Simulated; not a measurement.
Reaction (isomerisation): `CN[SiH2]F` → `NC[SiH2]F`

Computed with an electronic-structure code on PBE0-D4/def2-TZVP structures; ΔE is electronic, products minus reactants. CCSD(T)/CBS adds triple-zeta CCSD(T) − MP2 to the extrapolated MP2 energy (def2 sets, frozen cores). One conformer a species, not always the lowest.

`CN[SiH2]F`:

Cartesian coordinates in Å:
```
C 0.769 -0.262 1.150
N -0.404 -0.365 0.307
Si -0.565 0.306 -1.239
F -0.819 1.892 -1.261
H 0.686 0.529 1.903
H 0.969 -1.206 1.665
H 1.642 -0.038 0.533
H -1.235 -0.656 0.797
H -1.748 -0.309 -1.882
H 0.706 0.109 -1.972
```

`NC[SiH2]F`:

Cartesian coordinates in Å:
```
N 1.341 0.055 -0.586
C 0.057 -0.617 -0.392
Si -0.973 0.588 0.602
F -2.327 -0.110 1.109
H 1.881 0.061 0.270
H 1.901 -0.400 -1.294
H -0.425 -0.745 -1.366
H 0.107 -1.614 0.068
H -0.212 1.018 1.805
H -1.349 1.764 -0.216
```

| species | MP2/def2-TZVPP energy (Eh) |
| --- | --- |
| `CN[SiH2]F` | -485.13413 |
| `NC[SiH2]F` | -485.10205 |

Work out ΔE.

ΔE = (-485.10205) − (-485.13413) = 0.03208 Eh = +20.1 kcal/mol. CCSD(T)/CBS gives +19.5 kcal/mol.

Largest T1 diagnostic among the species: 0.011.

Leaving LDA and LC-ωPBE aside and taking each functional with its dispersion term where it has one, the values, not all of them listed here, spread over 2.6 kcal/mol, from revPBE-D4 to BHLYP-D4. LDA lies +0.9 kcal/mol from PBE without D4. In def2-TZVPP, CCSD(T) changes the Hartree–Fock value by −1.7 kcal/mol (the triples alone add −0.2 kcal/mol) and MP2 changes it by −1.1 kcal/mol. From BLYP to BHLYP (50 % exact exchange), in def2-TZVPP and without D4, ΔE moves by +1.2 kcal/mol.

Wall times of runs on species here (10 atoms): revPBE-D4/def2-TZVPP single point (2 runs), 2.5 to 2.6 s each; PBE0-D4/def2-TZVPP single point (2 runs), 3.2 to 3.6 s each; PBE0-D4/def2-TZVP relaxation (2 runs), 42 to 45 s each; PBE0-D4/def2-TZVP vibrational analysis (2 runs), 2.5 to 3.2 min each. They ran on 2 threads of AMD EPYC 7R13 or Arm Neoverse V1. The hosts were shared, so the times are rough. The program was a development build.
